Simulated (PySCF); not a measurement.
Species: C₃H₆NSi (doublet state).
Structure used (GFN2-xTB), in Å, numbered top down from 1:
```xyz
11
C3H6NSi angstrom
Si    -1.9064   -0.0067    0.1295
C     -0.1879    0.3055   -0.4857
C      0.9662   -0.3961   -0.0316
C      2.3148    0.1975   -0.1478
N      2.1179   -0.6706   -1.0163
H     -2.8352   -0.0474   -1.0029
H     -2.3361    1.0677    1.0375
H     -1.9308   -1.2742    0.8606
H     -0.0119    1.0542   -1.2461
H      0.8222   -1.1679    0.7160
H      2.9927    0.9406    0.2007
```

The hyperfine couplings belong to this conformer and change with its torsions.

As a line formula: `[C@@H]1([CH][SiH3])C=N1` [radical].

The calculation used UKS B3LYP, pcH-1 on C H N Si, non-relativistic, mean-field spin-orbit, GIAO (PySCF). Geometry: GFN2-xTB, one conformer, isolated molecule. GFN2-xTB frequencies show an imaginary mode (32i cm⁻¹), so this geometry is no minimum at that level. The geometry wasn't refined by DFT: couplings that depend on bond lengths, twists or pyramidal angles can differ widely from those at the functional's own minimum. No stability test was run, so a lower SCF solution isn't excluded.

(1) The isotropic 13C couplings are +67.0, +47.2, -39.4 MHz. Assign them to C2; C3; C4.

(2) The isotropic 1H couplings, averaged over equivalent nuclei, are -48.0, +45.5, +38.8, +1.0 MHz. Assign them to H6/H7/H8; H9; H10; H11.

Answers

(1) 
```tsv
site	a_iso (MHz)	ρ(0) (bohr⁻³)	position	distance from C2 (Å)	spin population	largest |T| (MHz)
C2	+67.0	+0.0596	largest spin population	0.00	+0.87	127.8
C3	-39.4	-0.0351	1 bond from C2	1.42	-0.11	6.9
C4	+47.2	+0.0420	2 bonds from C2	2.53	+0.09	20.5
```

(2) 
```csv
site,a_iso (MHz),ρ(0) (bohr⁻³),position,distance from C2 (Å),bound to,spin population there,largest |T| (MHz)
H6/H7/H8,+38.8,+0.0087,"β, 2 bonds from C2",2.72,Si1,-0.03,4.8
H9,-48.0,-0.0107,"α, 1 bond from C2",1.08,C2,+0.87,30.4
H10,+1.0,+0.0002,"β, 2 bonds from C2, on C3 of spin population -0.11",2.15,C3,-0.11,4.7
H11,+45.5,+0.0102,"γ, 3 bonds from C2",3.32,C4,+0.09,6.6
```

ρ(0) is the spin density at the nucleus and T the dipolar tensor; a_iso includes a spin–orbit part; entries for several nuclei are means. The Mulliken spin populations are largest on C2 (+0.87), N5 (+0.14), C3 (-0.11) and C4 (+0.09). The positive populations add up to 1.18 and the negative ones to -0.18, together 2S = 1. The angles at C2 add up to 360.0°, so it is planar; its axial dipolar tensor and the negative coupling of its proton fit spin in a p orbital normal to that plane.

The spin density at the nucleus, in bohr⁻³, is negative for Si1 (-0.0471), C3 (-0.0351) and H9 (-0.0107), for instance. A restricted open-shell determinant has no negative spin density anywhere; here it arises because α and β orbitals differ (spin polarisation).

Nuclei that the bonding pattern makes equivalent are averaged, as if the motion that swaps them (rotation, inversion, ring flip) were fast. The three 1H nuclei of mean +38.8 MHz run from 4.3 to 70.0 MHz in the frozen geometry.

Time: 30 s wall (grids of density and orbitals included); peak memory 0.66 GiB. Hardware: an Arm Neoverse V2 with one thread, shared host with 96 logical CPUs at a one-minute load of 63.
